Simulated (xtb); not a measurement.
HF$_{2}$O, charge +1, singlet, geometry from GFN2-xTB. Base run: GFN0-xTB (xtb).

xtb was given this input:
```
$ xtb mol.xyz --gfn 0 --chrg 1 --json

# file mol.xyz
4

F     -0.02102198     1.09099780    -0.29497178
O      0.15918872     0.00284033     0.49466221
F     -0.05000597    -1.09574117    -0.27308818
H     -0.63425824     0.01996772     1.15524200
```

The base run was repeated with changes; each row names its change, and settings that it needs were set with it.

```json
[
 {"change": "base", "ΔE vs base (mEh)": "0.000", "HOMO-LUMO gap (eV)": "4.65"},
 {"change": "acc = 0.1", "ΔE vs base (mEh)": "0.000", "HOMO-LUMO gap (eV)": "4.65"},
 {"change": "etemp = 10", "ΔE vs base (mEh)": "0.000", "HOMO-LUMO gap (eV)": "4.65"},
 {"change": "etemp = 10000", "ΔE vs base (mEh)": "-13.000", "HOMO-LUMO gap (eV)": "4.65"},
 {"change": "acc = 30", "ΔE vs base (mEh)": "0.000", "HOMO-LUMO gap (eV)": "4.65"},
 {"change": "acc = 0.0001", "ΔE vs base (mEh)": "0.000", "HOMO-LUMO gap (eV)": "4.65"}
]
```
